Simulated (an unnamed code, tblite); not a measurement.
Removing an electron: GaH2(CF3) (CH2F3Ga). Total charge 0; singlet. Geometry: r2SCAN-D4/def2-SVP. The unnamed code, gas phase; energy differences of separate SCF runs; the oxidised species was run as a doublet alone.

```csv
atom,x (Å),y (Å),z (Å)
Ga1,0.629,-0.750,0.636
H2,0.644,-0.526,2.176
H3,1.310,-1.931,-0.115
C4,-0.421,0.567,-0.469
F5,-0.445,1.818,0.041
F6,-1.715,0.144,-0.522
F7,-0.001,0.680,-1.748
```

The xTB rows come from tblite. HOMO above LUMO, or a gap near zero within one spin, warns that the state may not be the lowest or that an electron is smeared out.

```json
{"level": "GFN2-xTB", "−HOMO (eV)": "12.04", "vertical IE (eV)": "15.26", "−LUMO (eV)": "7.22", "HOMO–LUMO gap (eV)": "4.82"}
{"level": "r2SCAN-D4/def2-TZVP", "−HOMO (eV)": "7.56", "vertical IE (eV)": "10.78", "−LUMO (eV)": "2.80", "HOMO–LUMO gap (eV)": "4.76"}
{"level": "PBE0-D4/def2-TZVP", "−HOMO (eV)": "8.70", "vertical IE (eV)": "11.01", "−LUMO (eV)": "2.27", "HOMO–LUMO gap (eV)": "6.43"}
```

(1) Estimate the rows for GFN1-xTB, PBE-D4/def2-TZVP.

## Answers

(1) 
```csv
level,−HOMO (eV),vertical IE (eV),−LUMO (eV),HOMO–LUMO gap (eV),remarks
GFN1-xTB,12.14,15.43,5.92,6.22,–
PBE-D4/def2-TZVP,7.23,10.59,3.07,4.16,gap within one spin near zero (+1 doublet)
```

Relaxing the oxidised species (r2SCAN-D4/def2-SVP) changes its energy by -1.10 eV at PBE-D4/def2-TZVP, so the adiabatic ionisation energy to this nearest minimum is 9.49 eV. At PBE0-D4/def2-TZVP it is 9.61 eV.    Raw xTB energy differences between charge states are shifted by several eV; the methods need an empirical correction for them.

Wall times with 7 atoms in the input: PBE-D4/def2-TZVP single point in the unnamed code (3 runs), 1.6 to 3.4 s each on 4 threads; PBE0-D4/def2-TZVP single point in the unnamed code (2 runs), 2.2 to 4.7 s each on 4 threads; r2SCAN-D4/def2-TZVP single point in the unnamed code (2 runs), 3.2 to 9 s each on 4 threads. They ran on Arm Neoverse V1. The times give a sense of scale, and aren't a controlled comparison. The hosts were shared, so the times are rough. The unnamed code was a development build.
